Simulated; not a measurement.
The numbers below are computed, except where a source is named.
All-electron atom: the radium ion Ra7+ in [Hg] 6p1. Code: a radial shooting solver on a logarithmic mesh with Libxc functionals. Model: scalar-relativistic Kohn-Sham, PBEsol, spin-polarised, spherical densities, finite nucleus; open shells are filled with parallel spins first (spin-orbit coupling, left out, can overturn this in heavy ions); Fermi nuclear charge, rms radius 5.7211 fm.

X-ray form factor f0, the Fourier transform of the density (f0(0) = 81):

| sin(theta)/lambda (1/angstrom) | f0 (electrons) |
|---|---|
| 0.05 | 80.428 |
| 0.1 | 78.785 |
| 0.15 | 76.264 |
| 0.2 | 73.131 |
| 0.25 | 69.656 |
| 0.3 | 66.066 |
| 0.4 | 59.147 |
| 0.5 | 53.023 |
| 0.6 | 47.792 |
| 0.8 | 39.568 |
| 1 | 33.376 |
| 1.25 | 27.269 |
| 1.5 | 22.490 |
| 2 | 16.525 |

Cost: the run behind this took 0.33 s of wall time on one thread (processor not recorded).
